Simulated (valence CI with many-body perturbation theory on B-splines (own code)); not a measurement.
**Rf³¹⁺: what the settings do**

Computed by valence CI with perturbative core correlation (CI+MBPT): five valence electrons over a frozen Dirac-Fock core [Xe] 4f14, radial functions for each j: 6 s, 6 p, 5 d, 5 f, 1 g, with the one-electron correlation potential Σ1, the two-electron term Σ2, the three-electron term Σ3, Breit, model QED; selected CI, second order for the rest, scaled by the run's own slope (own B-spline code, finite nucleus).

No measured spectrum was set against this ion. As an estimate, large intervals hold to a few tenths of a per cent, small ones and those within an open d or f shell to about a per cent. Only levels of the ground parity were solved; by the run's estimate the other parity begins above the list, which can be wrong where configurations are misplaced.

The reference run has the lowest level (5d3/2^4 5d5/2) J=5/2 and an ionisation energy of 973.200 eV. Its largest variational space holds 10000 state functions.

Levels are named by their leading jj configuration (3d3/2^4 stands for four electrons in 3d with j = 3/2), which in mixed levels can hold well under half, so a name can repeat and another be missing. Letters in brackets count levels of one name in rising energy.

Changed runs:
A. averaging of valence orbitals over low configurations on → off
B. screening of Σ1 on → off; lowest core n in screening and Σ2 4 → 1
C. Breit term on → off
D. start configuration 5d5 → 5s5 (bad on purpose)

Excitation energies of the reference run in cm⁻¹, and shifts in cm⁻¹:

```
                      Level  Reference       A       B       C
(5d3/2^3 5d5/2^2) J=5/2 [a]     164286     +10    +515   +2733
(5d3/2^3 5d5/2^2) J=7/2 [a]     190805     +10    +498   +2823
(5d3/2^3 5d5/2^2) J=3/2 [a]     194198    +7.6    +499   +2645
   (5d3/2^3 5d5/2^2) J=11/2     197572     +15    +505   +3141
    (5d3/2^3 5d5/2^2) J=9/2     207092     +13    +496   +2991
(5d3/2^3 5d5/2^2) J=5/2 [b]     214524    +8.3    +497   +2861
    (5d3/2^3 5d5/2^2) J=1/2     222400    +7.0    +505   +2771
(5d3/2^3 5d5/2^2) J=7/2 [b]     224105     +10    +486   +2852
(5d3/2^3 5d5/2^2) J=3/2 [b]     262886    -2.5    +497   +2719
(5d3/2^2 5d5/2^3) J=5/2 [a]     352962     +17   +1010   +5362
(5d3/2^2 5d5/2^3) J=7/2 [a]     373139     +19   +1007   +5562
   (5d3/2^2 5d5/2^3) J=11/2     377647     +23   +1011   +5850
     Ionisation energy (eV)    973.200  +0.005  +0.244  +0.407
```

Run D: It gave no result: a shell was given more electrons than it holds. The program said: "a valence shell holds more than 4l+2 electrons".

Time and hardware: 3 of the runs behind this needed 62 to 90 s of wall time each, on one thread of Intel Xeon 6975P-C (Granite Rapids). The hosts were shared with other jobs.
